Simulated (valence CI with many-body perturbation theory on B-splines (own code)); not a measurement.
# Cm²⁴⁺: input, log and results

Calculated by configuration interaction combined with many-body perturbation theory (CI+MBPT): four valence electrons over a frozen Dirac-Fock core [Xe] 4f14, a basis of 6 s, 6 p, 5 d, 5 f, 1 g functions for each j, with the one-electron correlation potential Σ1 (screened to all orders), the two-electron term Σ2, the three-electron term Σ3, Breit, model QED; selected single and double excitations, second order for the rest, scaled by the run's own slope (own B-spline code, finite nucleus).

Command, and the settings that its task file holds:

```sh
python run_cv.py task.json out
```

```
atom Cm  Z=96  mass_number=247  rms_radius_fm=5.8153
core [Xe] 4f14
valence 5d4
avg = 1
basis = S
breit = 1
cap = 10000
capref = 1200
cscale = 1
de = 0.0
dress = 0
eps = 2e-08
extrap = 1
h = 1.1
hh = 1
l2 = 3
lcore = 6
maxit = 60
n2 = 5
natural = 1
nlev = 21
nno = [3, 3, 3, 3, 1]
nroot = 26
nsp = [3, 3, 2, 2, 0]
pt2 = 1
qed = 1
rpa = 1
s1 = 1
s2 = 1
s3 = 1
screen = 1
tol = 2e-05
whole = 1
```

It took 33 s on 1 thread of Arm Neoverse V1, with other jobs on the host.

Log. The first blocks belong to the next ion, which gives the ionisation energy. Fields: 2J, parity (1 odd), roots, reference size, generating configurations, candidates as configurations/state functions, variational space P, stored matrix elements, Davidson steps; e2 is the range of second-order energies in hartree. The first line gives the box (bohr), its intervals, the orbitals and the steps of their self-consistent field. Window is the range of levels sought, series limit the energy at which the first omitted orbital would enter, core excitation an estimate of the first excitation out of the core, left out the lowest levels not solved, and shifts from estimates the range by which levels moved from their first estimate, all in cm⁻¹.

```
rmax 7.5 intervals 31 orbitals 40 references ['5d4', '5d3 5f', '5d3 6s', '5d3 6p'] scf 5 t 0.8
2J=3 par=0 roots 2 ref 38 generators 4 cand 1144/2800 P 425/1000 nnz 0 it 0
2J=3 par=0 roots 2 ref 38 generators 10 cand 1695/4075 P 691/1680 nnz 0 it 5
   second order: generators 17 cand 2406/5564 e2 -0.00001 -0.00000
reference levels 556, estimated 33, window 361035 1/cm; series limit 2322876, core excitation 738194
2J=0 par=0 roots 4 ref 17 generators 8 cand 2750/6338 P 1077/2029 nnz 0 it 5
2J=0 par=0 roots 4 ref 17 generators 14 cand 4039/9243 P 1454/3035 nnz 1.2e+06 it 4
   second order: generators 25 cand 5580/13057 e2 -0.00002 -0.00001
2J=2 par=0 roots 4 ref 36 generators 7 cand 3156/18962 P 726/3550 nnz 3e+06 it 4
2J=2 par=0 roots 4 ref 36 generators 11 cand 3587/21555 P 1146/5760 nnz 6e+06 it 5
   second order: generators 22 cand 6693/42995 e2 -0.00003 -0.00002
2J=8 par=0 roots 6 ref 42 generators 9 cand 3308/32428 P 498/3539 nnz 3e+06 it 4
2J=8 par=0 roots 6 ref 42 generators 13 cand 3876/39955 P 1180/8197 nnz 1.3e+07 it 6
   second order: generators 25 cand 6758/77271 e2 -0.00005 -0.00002
2J=4 par=0 roots 7 ref 51 generators 10 cand 3333/29075 P 530/3552 nnz 2.9e+06 it 5
2J=4 par=0 roots 7 ref 51 generators 14 cand 4543/40443 P 1293/8826 nnz 1.3e+07 it 8
   second order: generators 29 cand 6397/57429 e2 -0.00005 -0.00002
2J=6 par=0 roots 5 ref 49 generators 7 cand 3335/33156 P 462/3551 nnz 3.1e+06 it 4
2J=6 par=0 roots 5 ref 49 generators 13 cand 4567/47491 P 1100/8360 nnz 1.4e+07 it 5
   second order: generators 25 cand 6808/76086 e2 -0.00004 -0.00002
2J=10 par=0 roots 2 ref 25 generators 4 cand 2467/22996 P 517/3517 nnz 3.2e+06 it 4
2J=10 par=0 roots 2 ref 25 generators 8 cand 3732/34727 P 867/5443 nnz 6.7e+06 it 5
   second order: generators 16 cand 4786/49594 e2 -0.00003 -0.00003
2J=12 par=0 roots 2 ref 14 generators 2 cand 424/1491 P 701/3151 nnz 2.6e+06 it 3
2J=12 par=0 roots 2 ref 14 generators 10 cand 3988/32717 P 877/4002 nnz 3.6e+06 it 5
   second order: generators 15 cand 4568/41101 e2 -0.00003 -0.00003
left out: unestimated 557254, estimated 409118, shifts from estimates -132 to 0
operators 3.1
```

The Davidson iterations converged. The settings are bad on purpose, so the numbers may not be properties of the ion.

No measured levels were compared; by estimate terms of the open shell hold to 2 to 4 % of their energy, and close levels can change places. Only levels of the ground parity were solved; by the run's estimate the other parity begins above the list, which can be wrong where configurations are misplaced.

| Item | Value |
| --- | --- |
| Valence energy | -104.3238 hartree |
| Ionisation energy | 660.67 eV (NIST: 657 ± 4 eV (theoretical)) |
| Reference configurations for the orbitals | 5d4, 5d3 5f, 5d3 6s, 5d3 6p |
| Radial orbitals | 40 |
| Box radius | 7.538 bohr |
| Largest variational space | 8826 |
| Lowest levels | (5d3/2^4) J=0 0.0, (5d3/2^3 5d5/2) J=1 101920, (5d3/2^3 5d5/2) J=4 127360, (5d3/2^3 5d5/2) J=2 129850, (5d3/2^3 5d5/2) J=3 136470, (5d3/2^2 5d5/2^2) J=0 [a] 222020, (5d3/2^2 5d5/2^2) J=2 [a] 223210, (5d3/2^2 5d5/2^2) J=4 [a] 228810, (5d3/2^2 5d5/2^2) J=3 [a] 230630, (5d3/2^2 5d5/2^2) J=5 240540, (5d3/2^2 5d5/2^2) J=1 247080, (5d3/2^2 5d5/2^2) J=6 248090, (5d3/2^2 5d5/2^2) J=3 [b] 254430, (5d3/2^2 5d5/2^2) J=4 [b] 256680 cm⁻¹ |

Levels are named by their leading jj configuration (3d3/2^4 stands for four electrons in 3d with j = 3/2), which in mixed levels can hold well under half, so a name can repeat and another be missing. Letters in brackets count levels of one name in rising energy.
